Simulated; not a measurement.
The numbers below are computed, except where a source is named.
Species: the radium ion Ra2+. Configuration: [Rn] (the NIST ground configuration). Code: a radial shooting solver on a logarithmic mesh with Libxc functionals. Model: Dirac Kohn-Sham, revPBE, spin-unpolarised, spherical densities, finite nucleus; Fermi nuclear charge, rms radius 5.7211 fm.

Unscreened Slater integrals over Kohn-Sham orbitals (hartree). Large and small components are both included. Empty in this configuration: 7s1/2.

integral,value
"F0(6p3/2,6p3/2)",0.42281
"F2(6p3/2,6p3/2)",0.23172
"F0(6p3/2,6p1/2)",0.44568
"G2(6p3/2,6p1/2)",0.23368
"F0(6p3/2,6s1/2)",0.46696
"G1(6p3/2,6s1/2)",0.27925
"F0(6p3/2,5d5/2)",0.51793
"F2(6p3/2,5d5/2)",0.16690
"G1(6p3/2,5d5/2)",0.051109
"G3(6p3/2,5d5/2)",0.047912
"F0(6p3/2,7s1/2)",0.27083
"G1(6p3/2,7s1/2)",0.034808
"F0(6p1/2,6p1/2)",0.47455
"F0(6p1/2,6s1/2)",0.50224
"G1(6p1/2,6s1/2)",0.34248
"F0(6p1/2,5d5/2)",0.57189
"G3(6p1/2,5d5/2)",0.073162
"F0(6p1/2,7s1/2)",0.27544
"G1(6p1/2,7s1/2)",0.022960
"F0(6s1/2,6s1/2)",0.53711
"F0(6s1/2,5d5/2)",0.63182
"G2(6s1/2,5d5/2)",0.11988
"F0(6s1/2,7s1/2)",0.27980
"G0(6s1/2,7s1/2)",0.013529
"F0(5d5/2,5d5/2)",0.89113
"F2(5d5/2,5d5/2)",0.47170
"F4(5d5/2,5d5/2)",0.31959
"F0(5d5/2,7s1/2)",0.29276
"G2(5d5/2,7s1/2)",0.012748
"F0(7s1/2,7s1/2)",0.22604

Timing: the calculation behind this took 0.18 s of wall time on one thread (processor not recorded).
